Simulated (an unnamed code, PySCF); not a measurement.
Stretching the B1–H2 bond in BH5O (SMILES B.O) (multiplicity 1 held, fragments rigid). Energies count from the point at 1.199 Å.
Geometry at that point (charge 0, multiplicity 1):
```xyz
7

B      0.875     0.071     0.378
H      1.255    -1.067     0.382
H      1.392     0.792    -0.436
H      0.662     0.564     1.450
O     -0.731    -0.114    -0.232
H     -0.689    -0.489    -1.122
H     -1.143     0.757    -0.306
```

Restricted levels (R-, RO-) in cc, def2 and unpolarised 6-31G sets keep to the state of the molecule at rest. U- levels take the lowest unrestricted solution at each point, which mixes spins at long bonds. Active spaces are followed from a long bond inwards. Curves can end on different states.

Correlated levels freeze the cores. Rows in 6-31G* carry no dispersion term and start afresh at each structure (6-31G* with six Cartesian d functions).

Codes used: unnamed code (Gaussian orbitals); PySCF for 6-31G* rows.

Energies in kcal/mol.

```json
[
 {"R (Å)": "0.959", "R-HF/6-31G*": "24.8", "U-CCSD/cc-pVTZ": "23.4", "R-CCSD(T)/cc-pVTZ": "23.5", "FIC-MRCISD+Q on CASSCF(2,2)/cc-pVTZ": "23.5"},
 {"R (Å)": "1.079", "R-HF/6-31G*": "5.0", "U-CCSD/cc-pVTZ": "4.7", "R-CCSD(T)/cc-pVTZ": "4.7", "FIC-MRCISD+Q on CASSCF(2,2)/cc-pVTZ": "4.7"},
 {"R (Å)": "1.199", "R-HF/6-31G*": "0.0", "U-CCSD/cc-pVTZ": "0.0", "R-CCSD(T)/cc-pVTZ": "0.0", "FIC-MRCISD+Q on CASSCF(2,2)/cc-pVTZ": "0.0"},
 {"R (Å)": "1.319", "R-HF/6-31G*": "3.3", "U-CCSD/cc-pVTZ": "3.0", "R-CCSD(T)/cc-pVTZ": "3.0", "FIC-MRCISD+Q on CASSCF(2,2)/cc-pVTZ": "3.0"},
 {"R (Å)": "1.439", "R-HF/6-31G*": "11.1", "U-CCSD/cc-pVTZ": "10.2", "R-CCSD(T)/cc-pVTZ": "10.0", "FIC-MRCISD+Q on CASSCF(2,2)/cc-pVTZ": "10.0"},
 {"R (Å)": "1.619", "R-HF/6-31G*": "26.6", "U-CCSD/cc-pVTZ": "24.3", "R-CCSD(T)/cc-pVTZ": "24.0", "FIC-MRCISD+Q on CASSCF(2,2)/cc-pVTZ": "24.0"},
 {"R (Å)": "1.799", "R-HF/6-31G*": "43.3", "U-CCSD/cc-pVTZ": "39.3", "R-CCSD(T)/cc-pVTZ": "38.8", "FIC-MRCISD+Q on CASSCF(2,2)/cc-pVTZ": "38.7"},
 {"R (Å)": "2.099", "R-HF/6-31G*": "70.1", "U-CCSD/cc-pVTZ": "62.7", "R-CCSD(T)/cc-pVTZ": "61.3", "FIC-MRCISD+Q on CASSCF(2,2)/cc-pVTZ": "61.2"},
 {"R (Å)": "2.398", "R-HF/6-31G*": "94.1", "U-CCSD/cc-pVTZ": "81.9", "R-CCSD(T)/cc-pVTZ": "79.1", "FIC-MRCISD+Q on CASSCF(2,2)/cc-pVTZ": "78.9"},
 {"R (Å)": "2.758", "R-HF/6-31G*": "118.6", "U-CCSD/cc-pVTZ": "97.7", "R-CCSD(T)/cc-pVTZ": "93.3", "FIC-MRCISD+Q on CASSCF(2,2)/cc-pVTZ": "93.6"},
 {"R (Å)": "3.238", "R-HF/6-31G*": "145.3", "U-CCSD/cc-pVTZ": "106.6", "R-CCSD(T)/cc-pVTZ": "100.4", "FIC-MRCISD+Q on CASSCF(2,2)/cc-pVTZ": "103.9"},
 {"R (Å)": "3.838", "R-HF/6-31G*": "170.7", "U-CCSD/cc-pVTZ": "109.0", "R-CCSD(T)/cc-pVTZ": "93.2", "FIC-MRCISD+Q on CASSCF(2,2)/cc-pVTZ": "108.3"}
]
```

Doubts at one or more of the structures used: a restricted determinant that unrestricted orbitals would lower (R-HF/6-31G*, R-CCSD(T)/cc-pVTZ); a spin-contaminated determinant (U-CCSD/cc-pVTZ); T1 above 0.05 (U-CCSD/cc-pVTZ, R-CCSD(T)/cc-pVTZ); other coupled-cluster roots lie near (R-CCSD(T)/cc-pVTZ).

The unnamed code is a quantum-chemistry and plane-wave program.
